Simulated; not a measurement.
Species: Tb. Configuration: [Xe] 4f9 6s2.

Method: Dirac Kohn-Sham, PBE, spin-unpolarised, spherical densities, point nucleus; open shells are shared between the two j in proportion to 2j + 1; speed of light set to 274.072 atomic units (2 times the physical value, a model run); computed with a radial shooting solver on a logarithmic mesh with Libxc functionals.

Energy parts (hartree):
total: -11341.5686
kinetic: 11568.3077
electron-nucleus: -27148.7055
Hartree: 4487.1445
exchange-correlation: -248.3154

Orbitals (lengths in bohr, moments of r in powers of bohr; r(90%) holds 90 % of the orbital's charge):
orbital,occ.,eigenvalue (hartree),r(90%),<r>,<1/r>,<r^2>,small-component weight
1s1/2,2,-1813.484,0.0409,0.02290,66.33,0.0007042,1.40e-02
2s1/2,2,-292.0951,0.150,0.09725,15.53,0.01112,3.05e-03
2p1/2,2,-278.0013,0.133,0.08216,15.55,0.008222,3.07e-03
2p3/2,4,-271.8682,0.136,0.08382,15.11,0.008528,3.01e-03
3s1/2,2,-64.49571,0.368,0.2517,5.824,0.07227,9.73e-04
3p1/2,2,-58.23587,0.361,0.2414,5.760,0.06749,9.59e-04
3p3/2,4,-56.97997,0.365,0.2446,5.647,0.06920,9.44e-04
3d3/2,4,-45.52553,0.337,0.2167,5.544,0.05510,9.16e-04
3d5/2,6,-45.21815,0.338,0.2177,5.512,0.05558,9.11e-04
4s1/2,2,-12.53536,0.816,0.5685,2.471,0.3646,3.06e-04
4p1/2,2,-10.07445,0.845,0.5813,2.374,0.3843,2.87e-04
4p3/2,4,-9.79784,0.856,0.5885,2.335,0.3938,2.82e-04
4d3/2,4,-5.48524,0.936,0.6230,2.123,0.4504,2.40e-04
4d5/2,6,-5.42888,0.940,0.6256,2.112,0.4542,2.38e-04
4f5/2,3.85714,-0.21662,1.50,0.8640,1.552,1.013,1.40e-04
4f7/2,5.14286,-0.20887,1.51,0.8683,1.546,1.025,1.39e-04
5s1/2,2,-1.55940,2.03,1.403,0.9359,2.216,6.06e-05
5p1/2,2,-0.91271,2.35,1.592,0.8180,2.887,4.69e-05
5p3/2,4,-0.87813,2.38,1.617,0.8038,2.979,4.55e-05
6s1/2,2,-0.12909,6.47,4.378,0.2845,21.79,5.79e-06

The highest occupied level is 6s1/2 at -3.513 eV. The density falls to 0.001 e/bohr^3 at r = 5.29 bohr.

The calculation behind this took 0.23 s on one thread of Arm Neoverse N1. The host was shared, so the time is rough.
